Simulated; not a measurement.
`N[SiH]([SiH3])[SeH]` + `COB(O)S` → `COB(S)O[SiH3]` + `N[SiH2][SeH]`  (cleavage of the Si–Si bond)

Calculated with an electronic-structure code (gas phase, PBE0-D4/def2-TZVP geometries, no zero-point term in ΔE). CBS: MP2 limit from def2 TZ/QZ plus the TZ coupled-cluster correction, frozen cores. This one scheme is used for every species. DFT in def2-TZVPP. For Se outer-core shells are correlated without core-valence functions, which leaves a few kJ/mol of doubt a bond. Scalar relativity is left out up to krypton. One conformer a species, not always the lowest.

| level | ΔE (kJ/mol) |
| --- | --- |
| PBE-D4 | -65.9 |
| B2PLYP | -96.5 |
| MP2/def2-TZVPP | -96.8 |
| HF/def2-QZVPP | -119.4 |

Task: What does CCSD(T)/CBS give? (An estimate is asked.)

Result: the program gave: -90.7 kJ/mol. The listed levels differ from it by 24.8, -5.8, -6.1, -28.7 kJ/mol.

Largest T1 diagnostic among the species: 0.012.

From PBE to PBE0 (25 % exact exchange), in def2-TZVPP and without D4, ΔE moves by −6.9 kJ/mol. In def2-TZVPP, CCSD(T) changes the Hartree–Fock value by +25.8 kJ/mol (the triples alone add +3.2 kJ/mol) and MP2 changes it by +20.1 kJ/mol.

CCSD(T)/CBS has its own doubt, a few kJ/mol and more with outer-core shells, so smaller differences from it don't rank the levels.

Wall-clock times of runs on species here: PBE0-D4/def2-TZVP vibrational analysis (2 runs), 2 to 3.9 min each. They ran on 2 to 4 threads of Arm Neoverse V1 (where recorded). Some shared hosts; development build.
